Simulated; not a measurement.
Reactions of `C#CCOC=C`.

Calculated with an electronic-structure code (gas phase, PBE0-D4/def2-TZVP geometries, no zero-point term in ΔE). CBS: MP2 limit from def2 TZ/QZ plus the TZ coupled-cluster correction, frozen cores. This one scheme is used for every species. Scalar relativity is left out up to krypton. Each species was taken in one conformer, which may not be the lowest.

Task: Order these by ΔE at CCSD(T)/CBS, lowest first. (Estimate.)
A. `C#CCOC=C` + NH₃ → `C#CN` + `C=COC`
B. `C#CCOC=C` + `C[SiH2]BS` → `C#CSB[SiH2]C` + `C=COC`
C. `C#CCOC=C` + `[ZnH2]` → `C=[CH][ZnH]` + `C#CCO`
D. `C#CCOC=C` + `N[SiH3]` → `C=C[SiH2]N` + `C#CCO`

Result: D (-0.57 eV), C (-0.40 eV), A (+0.36 eV), B (+0.49 eV).

Largest T1 diagnostic: 0.016, for `[ZnH2]`.

Wall-clock times of runs on species here: PBE0-D4/def2-TZVP vibrational analysis (11 runs), 7.5 s to 5.3 min each. They ran on 2 to 4 threads of various AMD EPYC and Arm Neoverse processors (where recorded). Some shared hosts; development build.
